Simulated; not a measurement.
Pa II, configuration [Rn] 5f2 7s2 (the NIST ground configuration). Calculated with a radial shooting solver on a logarithmic mesh with Libxc functionals: scalar-relativistic Kohn-Sham, PBE, spin-unpolarised, spherical densities, finite nucleus; Fermi nuclear charge, rms radius 5.6995 fm.

X-ray form factor f0, the Fourier transform of the density (f0(0) = 90):

sin(theta)/lambda (1/angstrom)  f0 (electrons)
0.05                                    88.518
0.1                                     84.900
0.15                                    80.528
0.2                                     76.115
0.25                                    71.861
0.3                                     67.850
0.4                                     60.752
0.5                                     54.796
0.6                                     49.672
0.8                                     41.280
1                                       34.879
1.25                                    28.708
1.5                                     23.828
2                                       17.320

Run time: the calculation behind this took 3.9 s on one thread of Arm Neoverse V1. The host was shared with other jobs.
